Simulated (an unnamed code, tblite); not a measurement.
Removing an electron: GeH2Me(NMeEt) (C4H13GeN). The state is a singlet with charge 0. Geometry: B3LYP-D4/def2-SVP. The unnamed code, gas phase; energy differences of separate SCF runs; the oxidised species was run as a doublet alone.

Cartesian coordinates in Å:
```
Ge -1.4586 0.2043 0.2758
H -2.0747 -1.0833 -0.3486
H -1.7474 0.2033 1.7935
C -2.2237 1.7742 -0.6158
H -2.1088 1.7048 -1.7079
H -1.7241 2.6885 -0.2625
H -3.2985 1.8457 -0.3886
N 0.3867 0.2848 0.1289
C 0.9827 0.5136 -1.1712
C 1.2032 -0.4823 1.0568
C 1.3713 -1.9718 0.7295
H 1.9915 0.9552 -1.0576
H 1.0979 -0.3970 -1.7982
H 0.3825 1.2320 -1.7522
H 2.2046 -0.0101 1.1095
H 0.7691 -0.3830 2.0672
H 2.0123 -2.4681 1.4769
H 0.3977 -2.4893 0.7227
H 1.8363 -2.1216 -0.2583
```

The xTB rows come from tblite.

**Question.** Estimate orbital energies and vertical ionisation energies at: GFN1-xTB; GFN2-xTB; PBE-D4/def2-TZVP; PBE0-D4/def2-TZVP; BHLYP-D4/def2-TZVP.

**Answer.** 
```json
{"level": "GFN1-xTB", "−HOMO (eV)": "10.17", "vertical IE (eV)": "13.26", "−LUMO (eV)": "5.42", "HOMO–LUMO gap (eV)": "4.75"}
{"level": "GFN2-xTB", "−HOMO (eV)": "9.33", "vertical IE (eV)": "12.54", "−LUMO (eV)": "2.91", "HOMO–LUMO gap (eV)": "6.42"}
{"level": "PBE-D4/def2-TZVP", "−HOMO (eV)": "4.67", "vertical IE (eV)": "7.67", "−LUMO (eV)": "-0.25", "HOMO–LUMO gap (eV)": "4.92"}
{"level": "PBE0-D4/def2-TZVP", "−HOMO (eV)": "5.97", "vertical IE (eV)": "7.76", "−LUMO (eV)": "-1.05", "HOMO–LUMO gap (eV)": "7.01"}
{"level": "BHLYP-D4/def2-TZVP", "−HOMO (eV)": "7.22", "vertical IE (eV)": "7.72", "−LUMO (eV)": "-1.68", "HOMO–LUMO gap (eV)": "8.90"}
```

Relaxing the oxidised species (B3LYP-D4/def2-SVP) changes its energy by -0.39 eV at PBE-D4/def2-TZVP, so the adiabatic ionisation energy to this nearest minimum is 7.28 eV. At PBE0-D4/def2-TZVP it is 7.34 eV.   Raw xTB energy differences between charge states are shifted by several eV; the methods need an empirical correction for them.

Wall times with 19 atoms in the input: PBE-D4/def2-TZVP single point in the unnamed code (3 runs), 3.6 to 8 s each on 4 threads; PBE0-D4/def2-TZVP single point in the unnamed code (2 runs), 6.5 to 15 s each on 4 threads; BHLYP-D4/def2-TZVP single point in the unnamed code (2 runs), 6.5 to 16 s each on 4 threads. They ran on Arm Neoverse V2. The times give a sense of scale, and aren't a controlled comparison. The hosts were shared with other jobs. The unnamed code was a development build.
